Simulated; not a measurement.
The numbers below are computed, except where a source is named.
F4+, 5 electrons, occupied as 1s1.75 2s2 2p1 3s0.25 (fractional occupations, a model configuration).

Code: a radial shooting solver on a logarithmic mesh with Libxc functionals. Model: scalar-relativistic Kohn-Sham, BP86, spin-polarised, spherical densities, point nucleus; open shells are filled with parallel spins first.

Energy parts (hartree):
part                      energy
total                  -85.48569
kinetic                 85.54609
electron-nucleus      -186.43883
Hartree                 22.47195
exchange-correlation    -7.06491

Orbitals (lengths in bohr, moments of r in powers of bohr; r(90%) holds 90 % of the orbital's charge):
[
 {"orbital": "1s up", "occ.": "1", "eigenvalue (hartree)": "-29.64181", "r(90%)": "0.311", "<r^4>": "0.004299"},
 {"orbital": "1s down", "occ.": "0.75", "eigenvalue (hartree)": "-29.33848", "r(90%)": "0.311", "<r^4>": "0.004322"},
 {"orbital": "2s up", "occ.": "1", "eigenvalue (hartree)": "-4.56162", "r(90%)": "1.26", "<r^4>": "1.054"},
 {"orbital": "2s down", "occ.": "1", "eigenvalue (hartree)": "-4.41936", "r(90%)": "1.27", "<r^4>": "1.108"},
 {"orbital": "2p up", "occ.": "1", "eigenvalue (hartree)": "-3.94933", "r(90%)": "1.21", "<r^4>": "0.8986"},
 {"orbital": "2p down", "occ.": "0", "eigenvalue (hartree)": "-3.78849", "r(90%)": "1.23", "<r^4>": "0.9711"},
 {"orbital": "3s up", "occ.": "0.25", "eigenvalue (hartree)": "-1.52552", "r(90%)": "3.15", "<r^4>": "41.83"},
 {"orbital": "3p up", "occ.": "0", "eigenvalue (hartree)": "-1.36086", "r(90%)": "3.25", "<r^4>": "47.02"}
]

The highest occupied level is 3s up at -41.512 eV. The configuration is held as typed, so some empty levels lie below it. Summed over all electrons, <r^2> = 3.658 bohr^2, which gives a Langevin (diamagnetic) susceptibility term of -2.9 x 10^-6 cm^3/mol.

Run time: the calculation behind this took 0.08 s of wall time on one thread (processor not recorded).
